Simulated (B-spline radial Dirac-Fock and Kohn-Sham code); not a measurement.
# What relativity does to the binding energies of Bh¹⁵⁺

System: Bh¹⁵⁺, [Rn] 5f6 (tabulated as the ground configuration, which this calculation does not bear out).

Both columns are ΔSCF binding energies of the configuration average from a radial B-spline solver: non-relativistic Hartree-Fock with a point nucleus, and Dirac-Fock with a finite nucleus and the Coulomb interaction alone, averaged over the two j levels with weights 2j+1.

```
shell  Hartree-Fock (eV)  Dirac-Fock (eV)  shift (eV)  shift (%)
   1s           138518.0         170447.1   +31929.13     +23.05
   2s            25221.0          34315.8    +9094.80     +36.06
   2p            24503.6          27686.3    +3182.70     +12.99
   3s             7005.0           9397.9    +2392.91     +34.16
   3p             6644.1           7568.6     +924.56     +13.92
   3d             5976.3           5938.3      -37.99      -0.64
   4s             2198.9           2891.2     +692.32     +31.48
   4p             2022.1           2280.7     +258.60     +12.79
   4d             1692.6           1674.9      -17.64      -1.04
   4f             1229.7           1150.2      -79.43      -6.46
   5s              767.8            963.8     +195.98     +25.53
   5p              688.3            754.2      +65.91      +9.58
   5d              542.6            531.0      -11.60      -2.14
   5f              364.1            340.9      -23.21      -6.37
   6s              326.4            383.8      +57.37     +17.58
   6p              291.5            309.5      +17.99      +6.17
```

Relativity binds 1s, 2s, 2p, 3s, 3p, 4s, 4p, 5s, 5p, 6s, 6p more strongly, among those listed most of all 2s in relative terms, and 3d, 4d, 4f, 5d, 5f more weakly, because the contracted s and p shells screen the nucleus better.
